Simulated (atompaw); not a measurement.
**LDA (PW92) PAW (atompaw) dataset for In (Z = 49), scalar-relativistic all-electron reference.**

| Item | Value |
| --- | --- |
| Element | In (Z = 49) |
| Generator | atompaw 4.2.0.5 |
| Type | PAW |
| Functional | LDA (PW92) |
| Relativity | scalar-relativistic |
| Frozen core | [Kr] |
| Valence charge | 13 |
| Reference configuration | 4d10 5s2 5p1 |
| Partial waves | 5s (bound): rc 1.95 bohr; 5s channel at 4.3 Ry: rc 1.95 bohr; 5p (bound): rc 2.50 bohr; 5p channel at 0.15 Ry: rc 2.50 bohr; 4d (bound): rc 2.50 bohr; 4d channel at -0.65 Ry: rc 2.50 bohr |
| Local potential | troulliermartins scheme with l = 3 at -0.5 Ry, radius 1.85 bohr |
| Core correction | smooth core density matched at 1.35 bohr |
| Augmentation charge | besselshape compensation charge, radius 2.10 bohr; PAW radius 2.50 bohr; waves and projectors: custom rrkj gramschmidtortho |

All-electron outer shells of the reference configuration (LDA (PW92), scalar-relativistic, ld1.x):

```
shell  level (eV)  outermost node (bohr)  outermost maximum (bohr)
   4s     -119.47                   0.41                      0.77
   4p      -78.05                   0.42                      0.82
   4d      -18.72                   0.40                      0.94
   5s       -8.48                   1.02                      2.13
   5p       -2.70                   1.14                      2.85
```

Problem. Is a potential produced?

Solution. No. atompaw 4.2.0.5 stopped with "atompaw: The overlap operator has at least one negative eigenvalue!": the overlap operator built from these waves and projectors is not positive definite.

The atompaw run behind this lasted 3.6 s of wall time on one thread (processor not recorded).
